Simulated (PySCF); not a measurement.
Job file and geometry (Å, from GFN2-xTB) of an NMR shielding run on SMILES N#[C][GeH2][NH]C=O, C₂H₄GeN₂O, GIAO PBE0/pcSseg-1 NMR shielding, non-relativistic, gas phase in PySCF; density fitting, a coarse starting grid and PySCF grid level 2 are the driver's defaults:

```
$ OMP_NUM_THREADS=1 python probes_run.py task.json out

{"job": {"kind": "nmr", "xc": "PBE0", "basis": "pcSseg-1"}, "charge": 0, "multiplicity": 1}
N     -2.465882    -1.201307     1.367987
C     -1.823031    -0.487636     0.747474
Ge    -0.787179     0.693319    -0.348544
N      0.806879    -0.169660    -0.765826
C      1.530549    -0.343673     0.347163
O      1.100351     0.054041     1.407700
H     -0.527377     2.001627     0.316558
H     -1.475739     0.801353    -1.682934
H      1.147214    -0.496008    -1.656756
H      2.503098    -0.847401     0.244650
```

Question: Write the output of this run.

Answer: 
```
coarse grid: 43088 points
cycle   1  E = -2339.3461925524  dE =  2.823e-01  |g| = 1.218e+00  |ddm| = 3.123e+00
cycle   2  E = -2338.6603442867  dE =  6.858e-01  |g| = 2.159e+00  |ddm| = 2.269e+00
cycle   3  E = -2339.5016561627  dE = -8.413e-01  |g| = 4.887e-01  |ddm| = 1.866e+00
cycle   4  E = -2339.5424582797  dE = -4.080e-02  |g| = 1.107e-01  |ddm| = 3.285e-01
cycle   5  E = -2339.5440397331  dE = -1.581e-03  |g| = 4.319e-02  |ddm| = 8.244e-02
cycle   6  E = -2339.5443848627  dE = -3.451e-04  |g| = 1.067e-02  |ddm| = 3.033e-02
cycle   7  E = -2339.5443959172  dE = -1.105e-05  |g| = 7.292e-03  |ddm| = 8.935e-03
cycle   8  E = -2339.5444070449  dE = -1.113e-05  |g| = 8.724e-04  |ddm| = 4.276e-03
cycle   9  E = -2339.5444072000  dE = -1.551e-07  |g| = 2.614e-04  |ddm| = 8.986e-04
final grid: 90136 points
cycle  10  E = -2339.5443554819  dE = -6.916e-09  |g| = 3.861e-04  |ddm| = 9.121e-04
cycle  11  E = -2339.5443554089  dE =  7.300e-08  |g| = 7.248e-04  |ddm| = 7.372e-04
cycle  12  E = -2339.5443555120  dE = -1.030e-07  |g| = 1.032e-04  |ddm| = 4.927e-04
cycle  13  E = -2339.5443555143  dE = -2.333e-09  |g| = 1.625e-05  |ddm| = 7.262e-05
cycle  14  E = -2339.5443555144  dE = -4.184e-11  |g| = 7.242e-06  |ddm| = 1.257e-05
converged SCF energy = -2339.5443555144

GIAO shielding tensors (ppm)
atom      isotropic    diamagn.    paramagn.     s11        s22        s33       span
  0 N      -91.337     337.600    -428.937   -293.503   -285.833    305.324    598.827
  1 C       66.411     263.665    -197.254    -48.426    -43.252    290.910    339.337
  2 Ge    1518.627    2754.220   -1235.593   1434.885   1532.799   1588.198    153.312
  3 N      140.585     331.044    -190.459     38.171    145.404    238.179    200.008
  4 C       16.678     246.533    -229.855    -69.501     17.881    101.655    171.156
  5 O     -114.156     401.830    -515.986   -377.002   -230.234    264.767    641.769
  6 H       26.434      27.484      -1.050     20.405     20.810     38.086     17.681
  7 H       27.123      27.517      -0.394     20.750     22.071     38.549     17.799
  8 H       26.840      33.394      -6.554     21.825     25.186     33.510     11.685
  9 H       23.184      27.036      -3.852     19.951     22.182     27.418      7.467
```

Relativistic effects, spin–orbit coupling among them, are left out; they matter for Ge and for the light atoms bonded to it.

Size and cost of the density-fitted run: 146 basis functions, 45 s wall time on 1 thread of an Intel Xeon, shared host; peak memory 0.67 GiB.
